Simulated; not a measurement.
All-electron atom: Bk3+ in [Rn] 5f6.75 7s1.25 (fractional occupations, a model configuration).

Method: scalar-relativistic Kohn-Sham, LDA (Slater exchange, Perdew-Wang correlation), spin-unpolarised, spherical densities, point nucleus; computed with a radial shooting solver on a logarithmic mesh with Libxc functionals.

Energy parts (Ry):
part                        energy
total                  -64119.3792
kinetic                 77426.2656
electron-nucleus      -163954.0531
Hartree                 23414.8050
exchange-correlation    -1006.3967

Orbitals (lengths in bohr, moments of r in powers of bohr; <r^-3> diverges for s and p1/2):
orbital,occ.,eigenvalue (Ry),<r^-3>,<r>,<r^2>,<r^4>
1s,2,-9724.915,-,0.01258,0.0002240,1.463e-07
2s,2,-1858.463,-,0.05278,0.003325,0.00001951
2p,6,-1512.165,59720,0.05001,0.003070,0.00001888
3s,2,-479.2352,-,0.1364,0.02133,0.0006873
3p,6,-384.4172,14790,0.1420,0.02342,0.0008580
3d,10,-309.2734,1561,0.1295,0.01959,0.0006671
4s,2,-127.8842,-,0.2937,0.09733,0.01352
4p,6,-97.00882,4003,0.3190,0.1155,0.01938
4d,10,-68.43978,389.0,0.3300,0.1252,0.02394
4f,14,-38.98395,88.92,0.3214,0.1203,0.02526
5s,2,-31.27891,-,0.5997,0.4020,0.2256
5p,6,-21.44118,1016,0.6781,0.5160,0.3783
5d,10,-11.78018,82.60,0.7845,0.6983,0.7295
6s,2,-6.61033,-,1.291,1.859,4.901
6p,6,-4.16219,176.7,1.580,2.794,11.36
5f,6.75,-2.94257,10.24,1.110,1.468,4.073
7s,1.25,-1.94411,-,2.912,9.392,122.5

The highest occupied level is 7s at -26.451 eV. The density falls to 0.001 e/bohr^3 at r = 4.09 bohr.

Timing: the calculation behind this needed 0.26 s of wall time on one thread (processor not recorded).
